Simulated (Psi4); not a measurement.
Psi4 was given this input:
```
memory 2 GB

molecule {
0 1
  B    -0.77307193    0.03810398   -0.00610888
  N     0.60276472   -0.02970970    0.00476310
  H    -1.38946287   -0.95786383   -0.02622734
  H    -1.28877919    1.08987185    0.00506365
  H     1.20319210    0.77796860    0.02194645
  H     1.12105659   -0.89252861   -0.00358004
}

set basis sto-3g

energy('b3lyp')
print_variables()
```

Question: What does this run give for the nuclear repulsion energy, number of basis functions, total energy, dipole moment?

Answer: 
- nuclear repulsion energy: 32.5355 Eh
- number of basis functions: 14
- total energy: -80.9962 Eh
- dipole moment: 2.22 D
